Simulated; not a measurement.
Input for the program: R-B3LYP-D3(BJ)/def2-TZVP on H6InN (SMILES N.[InH3]). Elements past Kr take the def2 small-core potentials; no spin–orbit coupling.

Input:
```yaml
crystal:
  periodic: [false, false, false]
  atoms:
    - {symbol: In, position_ang: [-0.99087540, -0.16552509, 0.73191724]}
    - {symbol: H, position_ang: [-0.19611184, -0.76379342, 2.07796707]}
    - {symbol: H, position_ang: [-1.50459713, 1.46300430, 0.73595587]}
    - {symbol: H, position_ang: [-1.80010950, -1.25740316, -0.26296226]}
    - {symbol: N, position_ang: [0.90590828, 0.13339064, -0.66368504]}
    - {symbol: H, position_ang: [0.69670606, 0.79661571, -1.40475232]}
    - {symbol: H, position_ang: [1.13437555, -0.74759075, -1.14513470]}
    - {symbol: H, position_ang: [1.69909818, 0.47805107, -0.13857471]}
basis:
  gaussian:
    orbitals: def2-TZVP
hamiltonian:
  xc: b3lyp
  dispersion: d3bj
relax: {f_tol: 0.003, max_steps: 120}
```

Task: Give the final energy of this run.

Result: -248.5859 hartree.

Task: How many basis functions does it have, and what does it roughly cost on one machine?

Result: 117 functions; roughly 70 core-seconds.
